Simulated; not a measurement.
Values are calculated unless marked as measured or tabulated.
Species: Md XXIII. Configuration: [Xe] 4f14 5d10 6s1.

Level of theory: scalar-relativistic Kohn-Sham, PBEsol, spin-polarised, spherical densities, finite nucleus; open shells are filled with parallel spins first (spin-orbit coupling, left out, can overturn this in heavy ions); Fermi nuclear charge, rms radius 5.89 fm (estimated from 0.836 A^(1/3) + 0.57 fm) (a radial shooting solver on a logarithmic mesh with Libxc functionals).

Energy parts (hartree):
total: -35437.3846
kinetic: 43573.3481
electron-nucleus: -89907.6161
Hartree: 11427.9502
exchange-correlation: -531.0668

Orbitals (lengths in bohr, moments of r in powers of bohr):
| orbital | occ. | eigenvalue (hartree) | <1/r> |
|---|---|---|---|
| 1s up | 1 | -5390.831 | 146.7 |
| 1s down | 1 | -5390.825 | 146.7 |
| 2s up | 1 | -1061.699 | 34.65 |
| 2s down | 1 | -1061.695 | 34.65 |
| 2p up | 3 | -853.4378 | 27.26 |
| 2p down | 3 | -853.4343 | 27.26 |
| 3s up | 1 | -290.2314 | 12.64 |
| 3s down | 1 | -290.2276 | 12.64 |
| 3p up | 3 | -233.6088 | 10.60 |
| 3p down | 3 | -233.6051 | 10.60 |
| 3d up | 5 | -191.3811 | 9.713 |
| 3d down | 5 | -191.3775 | 9.713 |
| 4s up | 1 | -91.65800 | 5.556 |
| 4s down | 1 | -91.65266 | 5.556 |
| 4p up | 3 | -73.17351 | 4.755 |
| 4p down | 3 | -73.16756 | 4.755 |
| 4d up | 5 | -57.05811 | 4.292 |
| 4d down | 5 | -57.05162 | 4.292 |
| 4f up | 7 | -40.93727 | 3.960 |
| 4f down | 7 | -40.93094 | 3.961 |
| 5s up | 1 | -35.10246 | 2.636 |
| 5s down | 1 | -35.08980 | 2.637 |
| 5p up | 3 | -28.87756 | 2.273 |
| 5p down | 3 | -28.86008 | 2.275 |
| 5d up | 5 | -22.95028 | 1.993 |
| 5d down | 5 | -22.92296 | 1.996 |
| 6s up | 1 | -17.71013 | 1.414 |
| 6s down | 0 | -17.62983 | 1.415 |
| 6p up | 0 | -15.28755 | 1.250 |
| 6p down | 0 | -15.20761 | 1.249 |
| 7s up | 0 | -10.82417 | 0.8877 |
| 7s down | 0 | -10.75100 | 0.8893 |

The highest occupied level is 6s up at -481.92 eV. The density falls to 0.001 e/bohr^3 at r = 1.81 bohr. The electron density at the nucleus is 1.494e+07 e/bohr^3 (large components only). Spin moment in Bohr magnetons: 1. Summed over all electrons, <r^2> = 12.94 bohr^2, which gives a Langevin (diamagnetic) susceptibility term of -10.2 x 10^-6 cm^3/mol. The spin density at the nucleus is 6857 e/bohr^3 (1s 19, 2s 6, 3s 2, 4s -1, 5s -7, 6s 6838).

Run time: the run behind this took 0.29 s of wall time on one thread (processor not recorded).
